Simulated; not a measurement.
The numbers below are computed, except where a source is named.
Task: Neutral actinium: order these configurations by energy. Code: a radial shooting solver on a logarithmic mesh with Libxc functionals. Model: Dirac Kohn-Sham, PBE, spin-unpolarised, spherical densities, finite nucleus; Fermi nuclear charge, rms radius of each element as measured or else 0.836 A^(1/3) + 0.57 fm. Sub-shells are occupied by j as written (lower j first in brackets). [Rn] 5f(5/2: 1, 7/2: 0) 6d(3/2: 1, 5/2: 0) 7s1; [Rn] 6d(3/2: 1, 5/2: 0) 7s1 7p(1/2: 1, 3/2: 0); [Rn] 6d(3/2: 1, 5/2: 0) 7s2; [Rn] 6d(3/2: 2, 5/2: 0) 7s1; [Rn] 7s2 7p(1/2: 1, 3/2: 0).

Result: From the lowest, in eV above it: [Rn] 6d(3/2: 1, 5/2: 0) 7s2 0.000; [Rn] 7s2 7p(1/2: 1, 3/2: 0) 1.171; [Rn] 6d(3/2: 2, 5/2: 0) 7s1 1.557; [Rn] 6d(3/2: 1, 5/2: 0) 7s1 7p(1/2: 1, 3/2: 0) 2.404; [Rn] 5f(5/2: 1, 7/2: 0) 6d(3/2: 1, 5/2: 0) 7s1 4.250.

Timing: 5 timed runs behind this took 0.21 to 3.7 s of wall time each (median 0.23 s), on one thread (processor not recorded).
